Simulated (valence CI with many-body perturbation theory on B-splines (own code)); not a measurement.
# E1 line list for Cn VIII

Method: configuration interaction combined with many-body perturbation theory (CI+MBPT): five valence electrons over a frozen Dirac-Fock core [Rn] 5f14, radial functions for each j: 7 s, 7 p, 8 d, 6 f, 4 g, 1 h, with the one-electron correlation potential Σ1 (screened to all orders), the two-electron term Σ2, the three-electron term Σ3, Breit, model QED; selected single and double excitations, second order for the rest, scaled by the run's own slope (own B-spline code, finite nucleus).

No measured spectrum was set against this ion. As an estimate, terms of the open shell hold to 2 to 4 % of their energy, and close levels can change places; different configurations can be misplaced against each other by 1,000 to 8,000 cm⁻¹. Among the levels kept, up to 1600 cm⁻¹ of a level comes from second order outside the variational space, and about a tenth of that is noise between levels of different J, which matters for small intervals. The list stops below the first excitations out of the core. The start configuration was taken from a lighter ion of the sequence.

Lines 151 to 200 of 600 in falling wavelength, among levels below 297310 cm⁻¹, chosen from the strongest by gf and those to the six lowest levels. Wavelengths and rates use the calculated energies, so an error of 2000 cm⁻¹ moves a line at 96.98 nm by 1.9 % and its rate by three times that or more. Electric multipoles are in the length gauge, E1 and E2 with the static RPA response of the core. Weak lines are less certain than strong ones. Lines between different terms over intervals too small for the method are left out, as are lines whose strength nearly cancels. Where a level lies close to another of its J and parity, the split of strength between their lines is uncertain. The highest levels of a list are the least certain.

Levels are named by their leading jj configuration (3d3/2^4 stands for four electrons in 3d with j = 3/2), which in mixed levels can hold well under half, so a name can repeat and another be missing. Letters in brackets count levels of one name in rising energy.

| λ vac (nm) | Upper | Lower | A (s⁻¹) | S (a.u.) |
| --- | --- | --- | --- | --- |
| 96.98 | (6d3/2 6d5/2^3 7p1/2) J=7/2 [b] | (6d3/2^2 6d5/2^2 7s) J=7/2 [e] | 8.29e+07 | 2.99e-01 |
| 96.73 | (6d3/2^3 6d5/2 7p1/2) J=3/2 [b] | (6d3/2 6d5/2^4) J=5/2 [a] | 2.15e+08 | 3.84e-01 |
| 96.62 | (6d3/2^2 6d5/2^2 7p1/2) J=5/2 [d] | (6d3/2^2 6d5/2^2 7s) J=7/2 [c] | 3.48e+08 | 9.29e-01 |
| 96.60 | (6d3/2^3 7s 7p1/2) J=3/2 [a] | (6d3/2^2 6d5/2^2 7s) J=5/2 [e] | 4.89e+08 | 8.70e-01 |
| 96.53 | (6d3/2^2 6d5/2^2 7p1/2) J=11/2 [b] | (6d3/2^2 6d5/2^2 7s) J=9/2 [b] | 9.04e+07 | 4.82e-01 |
| 96.53 | (6d3/2 6d5/2^3 7p1/2) J=5/2 [a] | (6d3/2 6d5/2^3 7s) J=7/2 [a] | 5.50e+08 | 1.47e+00 |
| 96.50 | (6d3/2^2 6d5/2^2 7p1/2) J=7/2 [e] | (6d3/2^2 6d5/2^2 7s) J=9/2 [d] | 9.55e+08 | 3.39e+00 |
| 96.35 | (6d3/2^3 6d5/2 7p1/2) J=5/2 [a] | (6d3/2^3 6d5/2 7s) J=5/2 [a] | 4.55e+08 | 1.20e+00 |
| 96.24 | (6d3/2^2 6d5/2^2 7p1/2) J=9/2 [a] | (6d3/2^2 6d5/2^2 7s) J=9/2 [a] | 5.89e+08 | 2.59e+00 |
| 96.04 | (6d3/2^2 6d5/2^2 7p1/2) J=5/2 [g] | (6d3/2^2 6d5/2^2 7s) J=5/2 [f] | 2.11e+08 | 5.53e-01 |
| 96.01 | (6d3/2^3 7s 7p1/2) J=3/2 [a] | (6d3/2^2 6d5/2^2 7s) J=3/2 [e] | 1.44e+08 | 2.52e-01 |
| 95.93 | (6d3/2^3 6d5/2 7p1/2) J=3/2 [a] | (6d3/2^3 6d5/2 7s) J=3/2 [a] | 7.86e+08 | 1.37e+00 |
| 95.92 | (6d3/2^2 6d5/2^2 7p1/2) J=3/2 [c] | (6d3/2^2 6d5/2^2 7s) J=5/2 [c] | 5.32e+08 | 9.26e-01 |
| 95.75 | (6d3/2 6d5/2^3 7p1/2) J=13/2 | (6d3/2 6d5/2^3 7s) J=13/2 | 6.42e+08 | 3.89e+00 |
| 95.55 | (6d3/2 6d5/2^3 7p1/2) J=11/2 [a] | (6d3/2 6d5/2^3 7s) J=11/2 [a] | 5.74e+08 | 2.96e+00 |
| 95.23 | (6d3/2^2 6d5/2^2 7p1/2) J=9/2 [d] | (6d3/2^2 6d5/2^2 7s) J=9/2 [d] | 6.20e+08 | 2.64e+00 |
| 94.79 | (6d3/2^2 6d5/2^2 7p1/2) J=7/2 [b] | (6d3/2^2 6d5/2^2 7s) J=7/2 [a] | 1.58e+08 | 5.33e-01 |
| 94.73 | (6d3/2^2 6d5/2^2 7p1/2) J=7/2 [d] | (6d3/2^2 6d5/2^2 7s) J=9/2 [b] | 1.23e+08 | 4.13e-01 |
| 94.47 | (6d3/2^3 6d5/2 7p1/2) J=7/2 [b] | (6d3/2^3 6d5/2 7s) J=9/2 | 5.96e+08 | 1.98e+00 |
| 94.46 | (6d3/2^2 6d5/2^2 7p1/2) J=13/2 | (6d3/2^2 6d5/2^2 7s) J=11/2 [a] | 1.52e+08 | 8.88e-01 |
| 94.45 | (6d3/2^2 6d5/2 7s 7p1/2) J=5/2 | (6d3/2 6d5/2^3 7s) J=7/2 [c] | 9.55e+07 | 2.38e-01 |
| 94.41 | (6d3/2 6d5/2^3 7p1/2) J=7/2 [b] | (6d3/2 6d5/2^3 7s) J=9/2 [a] | 2.64e+08 | 8.76e-01 |
| 94.28 | (6d3/2^3 6d5/2 7p1/2) J=7/2 [a] | (6d3/2^3 6d5/2 7s) J=5/2 [a] | 6.81e+07 | 2.25e-01 |
| 94.17 | (6d3/2^2 6d5/2^2 7p1/2) J=9/2 [b] | (6d3/2^2 6d5/2^2 7s) J=11/2 [a] | 5.59e+08 | 2.30e+00 |
| 93.56 | (6d3/2^2 6d5/2^2 7p1/2) J=5/2 [b] | (6d3/2^2 6d5/2^2 7s) J=7/2 [a] | 4.36e+08 | 1.06e+00 |
| 93.51 | (6d3/2^2 6d5/2^2 7p1/2) J=1/2 [b] | (6d3/2^2 6d5/2^2 7s) J=3/2 [a] | 2.41e+08 | 1.94e-01 |
| 93.46 | (6d3/2^3 6d5/2 7p1/2) J=3/2 [b] | (6d3/2^3 6d5/2 7s) J=5/2 [a] | 6.72e+08 | 1.08e+00 |
| 93.37 | (6d3/2 6d5/2^3 7p1/2) J=11/2 [a] | (6d3/2 6d5/2^3 7s) J=9/2 [a] | 4.03e+07 | 1.95e-01 |
| 93.00 | (6d3/2^3 6d5/2 7p1/2) J=9/2 | (6d3/2^2 6d5/2^3) J=9/2 [c] | 6.01e+07 | 2.38e-01 |
| 92.94 | (6d3/2^2 6d5/2^2 7p1/2) J=5/2 [b] | (6d3/2^2 6d5/2^2 7s) J=5/2 [a] | 1.68e+08 | 3.99e-01 |
| 92.89 | (6d3/2^3 6d5/2 7p1/2) J=7/2 [b] | (6d3/2^3 6d5/2 7s) J=7/2 [a] | 8.24e+07 | 2.61e-01 |
| 92.69 | (6d3/2 6d5/2^3 7p1/2) J=13/2 | (6d3/2 6d5/2^3 7s) J=11/2 [a] | 9.67e+07 | 5.32e-01 |
| 92.53 | (6d3/2 6d5/2^3 7p1/2) J=9/2 [b] | (6d3/2 6d5/2^3 7s) J=11/2 [a] | 8.56e+08 | 3.35e+00 |
| 92.28 | (6d3/2^3 7s 7p1/2) J=3/2 [b] | (6d3/2^2 6d5/2^2 7s) J=5/2 [f] | 2.20e+08 | 3.41e-01 |
| 92.09 | (6d3/2 6d5/2^3 7p1/2) J=11/2 [b] | (6d3/2 6d5/2^3 7s) J=13/2 | 8.26e+08 | 3.82e+00 |
| 91.92 | (6d3/2^2 6d5/2^2 7p1/2) J=11/2 [b] | (6d3/2^2 6d5/2^2 7s) J=13/2 | 1.04e+09 | 4.80e+00 |
| 91.75 | (6d3/2^2 6d5/2^2 7p1/2) J=7/2 [b] | (6d3/2^2 6d5/2^2 7s) J=9/2 [a] | 3.49e+08 | 1.06e+00 |
| 91.50 | (6d3/2^2 6d5/2^2 7p1/2) J=11/2 [a] | (6d3/2^2 6d5/2^2 7s) J=9/2 [a] | 1.41e+08 | 6.38e-01 |
| 91.31 | (6d3/2 6d5/2^3 7p1/2) J=7/2 [b] | (6d3/2 6d5/2^3 7s) J=7/2 [a] | 1.97e+08 | 5.91e-01 |
| 91.23 | (6d3/2^3 6d5/2 7p1/2) J=5/2 [b] | (6d3/2^3 6d5/2 7s) J=7/2 [a] | 6.61e+08 | 1.49e+00 |
| 90.71 | (6d3/2^2 6d5/2 7s 7p1/2) J=3/2 | (6d3/2 6d5/2^3 7s) J=5/2 [b] | 1.47e+08 | 2.16e-01 |
| 90.49 | (6d3/2 6d5/2^3 7p1/2) J=9/2 [b] | (6d3/2 6d5/2^3 7s) J=9/2 [a] | 7.68e+07 | 2.81e-01 |
| 90.08 | (6d3/2^2 6d5/2^2 7p1/2) J=9/2 [c] | (6d3/2^2 6d5/2^2 7s) J=11/2 [a] | 2.87e+08 | 1.03e+00 |
| 89.81 | (6d3/2 6d5/2^3 7p1/2) J=7/2 [d] | (6d3/2 6d5/2^3 7s) J=5/2 [b] | 8.26e+07 | 2.36e-01 |
| 89.54 | (6d3/2^2 6d5/2^2 7p1/2) J=5/2 [c] | (6d3/2^2 6d5/2^2 7s) J=5/2 [a] | 9.85e+07 | 2.09e-01 |
| 89.20 | (6d3/2^2 6d5/2^2 7p1/2) J=5/2 [d] | (6d3/2^2 6d5/2^2 7s) J=7/2 [b] | 2.49e+08 | 5.23e-01 |
| 88.20 | (6d3/2^3 6d5/2 7p1/2) J=5/2 [a] | (6d3/2^3 6d5/2 7s) J=3/2 [a] | 1.38e+08 | 2.80e-01 |
| 88.01 | (6d3/2^2 6d5/2^2 7p1/2) J=7/2 [c] | (6d3/2^2 6d5/2^2 7s) J=7/2 [a] | 1.30e+08 | 3.51e-01 |
| 87.94 | (6d3/2 6d5/2^3 7p1/2) J=7/2 [c] | (6d3/2^2 6d5/2^2 7s) J=7/2 [e] | 6.23e+07 | 1.67e-01 |
| 86.87 | (6d3/2^2 6d5/2^2 7p1/2) J=9/2 [c] | (6d3/2^2 6d5/2^2 7s) J=7/2 [a] | 1.07e+08 | 3.48e-01 |

The calculation behind this took 16 min of wall time on one thread of Intel Xeon at 2.3 GHz. The host was shared with other jobs, which can slow a run.
